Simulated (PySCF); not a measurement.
## Rn (radon, neutral) across methods

[Xe] 4f14 5d10 6s1 6p6 6d1, high-spin 3D determinant (an excited configuration). Computed with PySCF 2.14 in aug-cc-pVTZ-DK3, with the spin-free X2C one-electron Hamiltonian (Gaussian nucleus).

| method | E (hartree) | mean ε 6p α (eV) | mean ε 6p β (eV) | mean ε 6d α (eV) | Σ⟨r²⟩ (bohr²) | ⟨S²⟩ |
| --- | --- | --- | --- | --- | --- | --- |
| PBE | -23559.08 | -10.729 | -9.955 | 0.576 | 86.69 | 2.001 |
| PBE0 | -23558.66 | -12.145 | -10.853 | 0.058 | 86.56 | 2.002 |
| LDA | -23545.04 | -10.885 | -10.196 | 0.664 | 86.51 | 2.000 |
| BHandHLYP | -23558.54 | -13.310 | -11.575 | -0.214 | 86.90 | 2.004 |
| UHF | -23552.15863 | -15.507 | -12.345 | -0.975 | 87.60 | 2.012 |
| PBEsol | -23552.33 | -10.767 | -10.011 | 0.609 | 86.57 | 2.001 |

Problem. Estimate the same row for r2SCAN.

Solution. E (hartree) = -23558.84; mean ε 6p α (eV) = -11.215; mean ε 6p β (eV) = -10.188; mean ε 6d α (eV) = 0.530; Σ⟨r²⟩ (bohr²) = 86.67; ⟨S²⟩ = 2.003.

Spin-orbit coupling, absent here, splits the open shell strongly. The outer electron is Rydberg-like, and this basis confines it to a smaller radius and binds it less than a complete one would.

The highest occupied level is positive at PBE, PBE0, LDA, r2SCAN, PBEsol: only the finite basis holds that electron, which in a density functional comes from self-interaction.
